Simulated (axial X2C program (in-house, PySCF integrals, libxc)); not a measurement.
**What spin–orbit coupling does to LiAt⁺**

Calculated with an axial X2C code built on PySCF integrals. Spin-free means the one-electron spin-free X2C Hamiltonian; two-component (2c) means X2C with spin–orbit coupling and atomic mean-field two-electron Coulomb and Gaunt terms, so the difference of the two also holds small scalar two-electron terms. Basis: At dyall-cv3z [12s14p10d5f1g], Li dyall-cv3z [7s8p2d] (cores contracted in-house); Gaussian nuclei, density fitting, unrestricted open shells. Masses: At 209.987 u, Li 7.016 u.

Spin-free state: M_S = 1/2, Λ = 1 (beyond evenly filled blocks: π+α, π+β, π-α); fragments At + Li+.

```
  level  Re (Å)  ωe (cm⁻¹)  De (eV)  μ (D)
   PBE0   2.784      293.1    0.768   9.50
     HF   2.832      278.4    0.592  10.01
    MP2   2.838      277.1    0.696    n/a
   CCSD   2.838      277.7    0.703    n/a
CCSD(T)   2.840      277.5    0.713    n/a
  B97-3   2.802      279.5    0.716   9.64
```

Correlated methods: 7 electrons correlated (number of frozen shells: At 5 s, 4 p, 3 d, 1 f; Li 1 s), 207 virtual spin orbitals or spinors in MP2, 62 natural virtuals in coupled cluster.

Dipoles are positive if Li is the positive end and refer to the centre of mass.

Problem. Within this multiplet, which Ω should lie lowest by the rule for regular and inverted multiplets?

Solution. The open π shell holds three electrons, one hole, so the multiplet is inverted: Ω = Λ + 1/2 = 3/2. The PBE0 2c search agrees.

Two-component determinant lowest at the distance of the search:

Ω = 3/2 (⟨Sz⟩ = 0.50, ⟨Lz⟩ = 1.00 at HF); fragments At + Li+.

| level | Re (Å) | ωe (cm⁻¹) | De (eV) | μ (D) |
| --- | --- | --- | --- | --- |
| PBE0 | 2.811 | 284.8 | 0.837 | 9.47 |
| HF | 2.856 | 272.6 | 0.639 | 9.97 |
| MP2 | 2.861 | 271.9 | 0.746 | n/a |
| CCSD | 2.861 | 272.7 | 0.745 | n/a |
| CCSD(T) | 2.862 | 272.6 | 0.752 | n/a |
| B97-3 | 2.829 | 272.2 | 0.762 | 9.61 |

Problem. From the two tables, how do the constants change at the CCSD(T) level (2c against spin-free)?

Solution. At the CCSD(T) level Re goes up by 0.022 Å and ωe goes down by 4.9 cm⁻¹; De changes by 0.039 eV.

One determinant describes the state; a PBE0 search over occupations chose it and may have missed a lower one. Dissociation energies refer to the lowest single-determinant-based atoms at the same level and basis. Density functionals use the spin component along the axis (collinear). CCSD and (T) use frozen natural virtuals with an MP2 correction for the truncation; (T) itself is uncorrected, so its De runs slightly low. The functionals have no current-density term, which raises determinants with orbital currents, atoms included. The atomic limit has a lower orbital projection than the molecule and lies lower at mean-field level, so De may be about a tenth of an eV too small. With the outer-core shells frozen, correlated bond lengths of heavy atoms tend to come out a few hundredths of an ångström too long.

Timing: 10 timed runs behind this (inputs of 2 atoms) needed 3.5 to 11 s of wall time each (median 6.9 s), on one thread of Arm Neoverse V1. The hosts were shared with other jobs.
